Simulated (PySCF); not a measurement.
# NMR data sheet: C$_{8}$H$_{9}$NSi

```yaml
Formula: C8H9NSi
SMILES: C#CC(=C)C(=C)[SiH2]CC#N
InChI: InChI=1S/C8H9NSi/c1-4-7(2)8(3)10-6-5-9/h1H,2-3,6,10H2
Point_group_of_the_computed_structure: C1
Degrees_of_unsaturation: 6
Carbon_signals: 8
Proton_signals: 7
```

Mapped SMILES: `[CH:1]#[C:2][C:3](=[CH2:4])[C:5](=[CH2:6])[SiH2:7][CH2:8][C:9]#[N:10]`. Each H is labelled by its parent atom. Ha(C4) is cis to C2; Ha(C6) is cis to C3; Hb(C4) is trans to C2; Hb(C6) is trans to C3.

Rapidly exchanging positions averaged, no relativistic terms, gas phase, a single conformation. GIAO PBE0/pcSseg-1 shieldings; GFN2-xTB geometry; PySCF.

Chemical shifts δ = σref − σ; $^{1}$H, $^{13}$C, $^{29}$Si vs TMS; $^{15}$N against NH3, all at this level.

| carbon | δC, type | δH (multiplicity) | HMBC from (2–3 bonds) | span of the C tensor (ppm) |
| --- | --- | --- | --- | --- |
| C1 | 90.9, CH | 2.85 (s) | – | 175 |
| C2 | 85.0, C | – | Ha(C4), Hb(C4), H(C1) | 299 |
| C3 | 138.8, C | – | Ha(C6), Ha(C4), Hb(C4), Hb(C6), H(Si7), H(C1) | 203 |
| C4 | 134.4, CH2 | Ha(C4) 6.23 (br s); Hb(C4) 5.79 (br s) | – | 212 |
| C5 | 146.2, C | – | Ha(C6), Ha(C4), Hb(C4), Hb(C6), H(Si7), H(C8) | 228 |
| C6 | 141.2, CH2 | Ha(C6) 6.99 (br s); Hb(C6) 5.72 (br s) | H(Si7) | 228 |
| C8 | -4.4, CH2 | 1.74 (t) | H(Si7) | 25 |
| C9 | 121.2, C | – | H(Si7), H(C8) | 345 |

Other nuclei:
```csv
atoms,nucleus,environment,δ (ppm),σ (ppm)
H(Si7),$^{1}$H,hydrogen on a silicon bonded to 2 C,4.79,26.93
Si7,$^{29}$Si,"silicon bonded to 2 C, 2 H",-46.6,395.7
N10,$^{15}$N,nitrile nitrogen,297.9,-30.2
```

- Carbon types of the structure: 4 × C, 1 × CH, 3 × CH2, leaving 2 H on heteroatoms.
- δC 146.2, 138.8: fully substituted alkene carbon; an sp2 carbon of a C=C bond.
- δC 141.2, 134.4: terminal =CH2 carbon; the olefinic region.
- δC 121.2: nitrile carbon; typical of a nitrile.
- δC 90.9: terminal alkyne carbon; the triple bond shields along its axis, which puts it between sp3 and sp2 carbons.
- δC 85.0: alkyne carbon; the triple bond shields along its axis, which puts it between sp3 and sp2 carbons.

Shifts are as computed. Against solution values, carbons near 30 ppm lie about +3 ppm off and those near 130 ppm about +5 ppm. Of 1309 compounds with measured shifts, 239 miss one by over three times the rms of a fit or turn the order of signals round; such compounds aren't used in these exercises. Experimental scales use liquid or dissolved standards, which lie at an offset from isolated NH3 (liquid NH3: subtract about 20 ppm). Unscaled 15N shifts of sp2 nitrogen come out 20 to 40 ppm too high even then. Multiplicities follow the n + 1 count of equivalent neighbours, as no J values were calculated; m marks all less simple cases, F and P coupling included.

Run time: the PBE0/pcSseg-1 NMR shielding run behind this (19 atoms in its input) took 81 s of wall time on one thread of Arm Neoverse N1, with a peak memory of 1 GiB. The host was shared with other jobs.
